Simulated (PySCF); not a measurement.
Labels have come off several samples. The candidates:

A. SMILES [SiH2](O[SiH2]C#N)O[SiH3]
B. `C=C(CC#N)[SiH2]C([SiH3])[SiH3]`
C. `C=Cc1pcpc(C)p1`

Spectrum 1. ¹H NMR (400 MHz, computed): δ 10.95 (m, 1H), 7.85 (m, 1H), 7.67 (m, 1H), 5.73 (m, 1H), 3.44 (m, 3H). ¹³C{¹H} NMR (computed): δ 214.7 (C), 208.4 (C), 189.2 (CH), 151.3 (CH), 119.9 (CH2), 31.7 (CH3).

Spectrum 2. ¹H NMR (400 MHz, computed): δ 5.37 (s, 3H), 5.22 (s, 2H), 4.96 (s, 2H). ¹³C{¹H} NMR (computed): δ 127.0 (C).

Spectrum 3. ¹H NMR (400 MHz, computed): δ 6.32 (br s, 1H), 5.88 (br s, 1H), 4.57 (d, 2H), 4.09 (d, 6H), 3.16 (s, 2H), 0.23 (m, 1H). ¹³C{¹H} NMR (computed): δ 144.5 (C), 141.5 (CH2), 123.2 (C), 29.0 (CH2), -17.0 (CH).

Computational details: coordinates at the GFN2-xTB level, shielding tensors at PBE0/pcSseg-1 (GIAO), in PySCF 2.14 (no solvent, one conformer, non-relativistic Hamiltonian, averaged over atoms made equivalent by symmetry, fast rotation or ring inversion).

Referencing at the same level of theory: ¹H (σ = 31.72 ppm), ¹³C (σ = 186.93 ppm) against TMS. Splittings of carbon signals by F and P are missing where no couplings were computed. Where no couplings were computed, multiplicities follow the n + 1 count of equivalent neighbours, and m marks all less simple cases (inequivalent or close neighbours, rings, F or P nearby). Shifts are as computed. Against solution values, carbons near 30 ppm lie about +3 ppm off and those near 130 ppm about +5 ppm. Of 1211 compounds with measured shifts, 218 miss one by over three times the rms of a fit or turn the order of signals round; such compounds aren't used in these exercises.

Q: Which spectrum belongs to which compound?

A: 1–C, 2–A, 3–B.

- Spectrum 1 (C): 6 ¹³C signals; δC 151.3 is an alkene CH; δC 119.9 is a terminal =CH2 carbon.
- Spectrum 2 (A): a single ¹³C signal, at 127.0 ppm (nitrile carbon); δH 5.37 is the hydrogen on a silicon bonded to O; δH 5.22 is the hydrogen on a silicon bonded to C, O.
- Spectrum 3 (B): 5 ¹³C signals; δC 144.5 is a fully substituted alkene carbon; δC 141.5 is a terminal =CH2 carbon.

Run times: 3 timed runs behind this (PBE0/pcSseg-1 NMR shielding; inputs of 14 to 22 atoms) took 50 s to 2.1 min of wall time each, on one thread of Arm Neoverse N1 or Arm Neoverse V1 (where recorded). Some hosts were shared with other jobs.
